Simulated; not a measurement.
`ClC[SiH2][SnH3]` + HCl → `Cl[SiH2][SnH3]` + `CCl`  (ligand exchange at the Si–C bond)

Gas-phase electronic energies from the program, PBE0-D4/def2-TZVP geometries. CCSD(T)/CBS is the MP2 limit (def2-TZVPP, def2-QZVPP) plus CCSD(T) − MP2 in def2-TZVPP, frozen cores. This one scheme is used for every species. Elements past krypton have def2 core potentials. For Sn outer-core shells are correlated without core-valence functions, which leaves a few kJ/mol of doubt a bond. One conformer a species, not always the lowest.

| species | CCSD(T)/CBS(def2) energy (Eh) |
| --- | --- |
| `ClC[SiH2][SnH3]` | -1005.12998 |
| HCl | -460.38127 |
| `Cl[SiH2][SnH3]` | -965.91563 |
| `CCl` | -499.63220 |

Task: Work out ΔE.

Result: ΔE = (-965.91563) + (-499.63220) − (-1005.12998) − (-460.38127) = -0.03658 Eh = -1.00 eV.

Largest T1 diagnostic among the species: 0.012.

The D4 term adds +0.08 eV with B3LYP and +0.05 eV with PBE0; it sums over pairs of atoms, weighted by their polarisabilities, and B3LYP, whose exchange is more repulsive, gets the larger term. At CCSD(T), def2-SVP lies +0.10 eV from the extrapolated value and def2-TZVPP +0.03 eV.

B3LYP here is the variant with VWN-RPA as its local correlation; programs differ in this.

Wall times of runs on species here (2 to 11 atoms): CCSD(T)/def2-SVP single point (4 runs), 0.1 to 10 s each; PBE0-D4/def2-TZVP vibrational analysis (4 runs), 1.5 s to 4.1 min each. They ran on 2 to 4 threads of Arm Neoverse V1 (where recorded). Some hosts were shared, and the program was a development build.
